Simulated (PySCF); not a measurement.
**At⁷³⁺ (astatine, charge +73): Hartree-Fock from Schrödinger to Dirac-Coulomb-Breit**

Occupied: 1s1/2, 2s1/2, 2p1/2, 2p3/2, 3s1/2. Hartree-Fock calculated with PySCF 2.14 in an uncontracted even-tempered set (16 s from 12 bohr⁻², ratio 2.7; 14 p from 15 bohr⁻², ratio 2.7), Gaussian nucleus throughout. NR is non-relativistic, sf-X2C the spin-free one-electron X2C Hamiltonian, X2C adds the bare one-electron spin-orbit term, X2C-SNSO screens it by Boettger's factors, DC is four-component Dirac-Coulomb, and the Gaunt and Breit terms are added at first order (total energies over the DC spinors, levels after relaxing the spinors in that mean field). QED terms are absent. Levels marked empty are virtual spinors of this ion; the basis has s and p functions only, so 3d, which can lie below the n = 4 levels, is absent.

```json
{"level (eV)": "1s1/2", "NR": "-92442.7", "sf-X2C": "-103202.7", "X2C": "-103165.3", "X2C-SNSO": "-103167.2"}
{"level (eV)": "2s1/2", "NR": "-21009.3", "sf-X2C": "-24144.8", "X2C": "-24135.5", "X2C-SNSO": "-24136.0"}
{"level (eV)": "2p1/2", "NR": "-20548.1", "sf-X2C": "-21562.6", "X2C": "-23573.6", "X2C-SNSO": "-23514.0"}
{"level (eV)": "2p3/2", "NR": "-20548.1", "sf-X2C": "-21562.6", "X2C": "-20819.3", "X2C-SNSO": "-20835.5"}
{"level (eV)": "3s1/2", "NR": "-8844.0", "sf-X2C": "-9837.9", "X2C": "-9836.3", "X2C-SNSO": "-9836.4"}
{"level (eV)": "3p1/2 (empty)", "NR": "-8573.6", "sf-X2C": "-8982.9", "X2C": "-9519.3", "X2C-SNSO": "-9503.7"}
{"level (eV)": "3p3/2 (empty)", "NR": "-8573.6", "sf-X2C": "-8982.9", "X2C": "-8780.4", "X2C-SNSO": "-8784.8"}
{"level (eV)": "4s1/2 (empty)", "NR": "-4785.3", "sf-X2C": "-5181.7", "X2C": "-5181.1", "X2C-SNSO": "-5181.2"}
```

Question: Where do the four-component calculations put these levels?

Answer: 1s1/2: DC -103312.9, DC+Gaunt -102932.2, DC+Breit -102957.2; 2s1/2: DC -24158.8, DC+Gaunt -24114.8, DC+Breit -24118.3; 2p1/2: DC -23532.6, DC+Gaunt -23457.1, DC+Breit -23464.0; 2p3/2: DC -20850.2, DC+Gaunt -20802.4, DC+Breit -20809.5; 3s1/2: DC -9841.9, DC+Gaunt -9830.0, DC+Breit -9831.5; 3p1/2 (empty): DC -9508.6, DC+Gaunt -9489.2, DC+Breit -9491.7; 3p3/2 (empty): DC -8788.0, DC+Gaunt -8775.7, DC+Breit -8778.2; 4s1/2 (empty): DC -5183.2, DC+Gaunt -5178.8, DC+Breit -5179.5 (eV).

```csv
Hamiltonian,E (hartree),E − E(DC) (hartree),CPU seconds
NR,-14373.7998,1482.7806,0.19
sf-X2C,-15809.0490,47.5314,0.13
X2C,-15849.0411,7.5393,0.13
X2C-SNSO,-15846.9738,9.6066,0.13
DC,-15856.5804,0.0000,7.1
DC+Gaunt,-15833.1141,23.4663,13
DC+Breit,-15835.1395,21.4409,36
```

Weight of the small component: 1s1/2 0.106, 2s1/2 0.0253, 2p1/2 0.0252, 2p3/2 0.0221, 3s1/2 0.00994, 3p1/2 0.00981, 3p3/2 0.00899, 4s1/2 0.00479.

Koopmans' value for the highest occupied level at DC+Breit: 9831.5 eV, against an ionisation energy of 9830 ± 90 eV (theoretical estimate listed by NIST; NIST Atomic Spectra Database, ionization energies); the former lacks relaxation, correlation, QED and recoil.

The whole ladder took 58 s of wall time on 1 thread of Intel(R) Xeon(R) 6975P-C (shared host), launched as `OMP_NUM_THREADS=1 python relrun2.py TASK.json OUT` (a driver that calls PySCF for each Hamiltonian).

Dirac-Coulomb iterations, started from the X2C spinors:

```
with_ssss True, with_gaunt False, with_breit False
light speed = 137.03599967994
init E= -15701.0228136188
cycle= 1 E= -15856.5760718694  delta_E= -156  |g|= 5.16  |ddm|= 0.283
cycle= 2 E= -15856.5804007048  delta_E= -0.00433  |g|= 0.0616  |ddm|= 0.0156
cycle= 3 E= -15856.5804037875  delta_E= -3.08e-06  |g|= 0.00153  |ddm|= 0.000617
cycle= 4 E= -15856.5804037895  delta_E= -2.01e-09  |g|= 8.22e-06  |ddm|= 1.3e-05
```
